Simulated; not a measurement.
Someone proposes this structure and relaxes it. O3Ti2, start arrangement: trigonal bipyramid, atoms in the order Ti-O-O-O-Ti.

```xyz
5

Ti     1.1925     0.0000     0.0000
O     -0.5962     1.0327     0.0000
O     -0.5962    -1.0327     0.0000
O      0.0000     0.0000     1.6936
Ti     0.0000     0.0000    -1.6936
```
Charge 0, spin multiplicity 1.

Calculation: B3LYP (VWN5)-D3(BJ)/def2-TZVP, restricted.

After 12 energy evaluations the energy has fallen by 278.3 kcal/mol and the atoms rearrange to a network that is three-dimensional, 5 bonds (1 O with 1 neighbour, 2 O with 2 neighbours, 1 Ti with 2 neighbours, 1 Ti with 3 neighbours). Against the start: the five Ti–O bonds are the same, and the Ti1–Ti5 distance grows from 2.07 to 2.65 Å. The end point (Cs): minimum.

Final geometry:
Distances (Å): Ti1–O2 1.895, Ti1–O3 1.895, Ti1–O4 1.625, O2–Ti5 1.762, O3–Ti5 1.762; angles (°): O2–Ti1–O3 83.1, O2–Ti1–O4 122.2, O3–Ti1–O4 122.2, Ti1–O2–Ti5 92.7, Ti1–O3–Ti5 92.7, O2–Ti5–O3 91.0.

Another start of this set ends 9.08 kcal/mol lower at this level (three-dimensional, 6 Ti–O bonds, with all 3 O bridging the 2 Ti; D3h). The multiplicity was held at 1; other spin states were not compared, and one may lie lower. Bonds are judged by distance (1.2 times the sum of covalent radii, 1.32 for bridging hydrogen, 1.5 where pieces are held stiffly; atoms across a flat four-ring of two O, N, S or halogen bridges, and doubly bridged s-block atoms, are not joined).
